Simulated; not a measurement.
`C=C[SiH2][SiH3]` → `CC1[SiH2][SiH2]1`  (isomerisation)

Calculated with an electronic-structure code (gas phase, PBE0-D4/def2-TZVP geometries, no zero-point term in ΔE). CCSD(T)/CBS adds triple-zeta CCSD(T) − MP2 to the extrapolated MP2 energy (def2 sets, frozen cores). Functionals use def2-TZVPP. Each species was taken in one conformer, which may not be the lowest.

Task: Is it downhill or uphill in electronic energy at CCSD(T)/CBS, and by how much? (An estimate is asked.)

Result: the program gave: Uphill: ΔE = +8.5 kcal/mol.

Task: What do these levels give: PBE0-D4, ωB97M-V, PBE, r2SCAN, PBE0, HF/def2-TZVPP, MP2/def2-TZVPP, CCSD/def2-TZVPP, HF/def2-QZVPP, MP2/def2-QZVPP, MP2/CBS(def2), CCSD/CBS(def2)? (Best estimate.)

Result: Computed: PBE0-D4 4.4, ωB97M-V 7.0, PBE 5.2, r2SCAN 5.7, PBE0 4.8, HF/def2-TZVPP 17.5, MP2/def2-TZVPP 6.2, CCSD/def2-TZVPP 9.8, HF/def2-QZVPP 17.6, MP2/def2-QZVPP 5.9, MP2/CBS(def2) 5.6, CCSD/CBS(def2) 9.3 kcal/mol.

Largest T1 diagnostic among the species: 0.013.

In def2-TZVPP, CCSD(T) changes the Hartree–Fock value by −8.4 kcal/mol (the triples alone add −0.8 kcal/mol) and MP2 changes it by −11.3 kcal/mol. The D4 term adds −0.7 kcal/mol with B3LYP and −0.3 kcal/mol with PBE0; it sums over pairs of atoms, weighted by their polarisabilities, and B3LYP, whose exchange is more repulsive, gets the larger term.

B3LYP here is the variant with VWN-RPA as its local correlation; programs differ in this.

Wall times of runs on species here (12 atoms): PBE0-D4/def2-TZVPP single point (2 runs), 2.2 to 3.6 s each; wB97M-V/def2-TZVPP single point (2 runs), 7 to 11 s each; PBE0-D4/def2-TZVP relaxation (2 runs), 15 to 29 s each; PBE0-D4/def2-TZVP vibrational analysis, 1.8 min. They ran on 4 threads of AMD EPYC 7R43 (where recorded). Some hosts were shared with other jobs. The program was a development build.
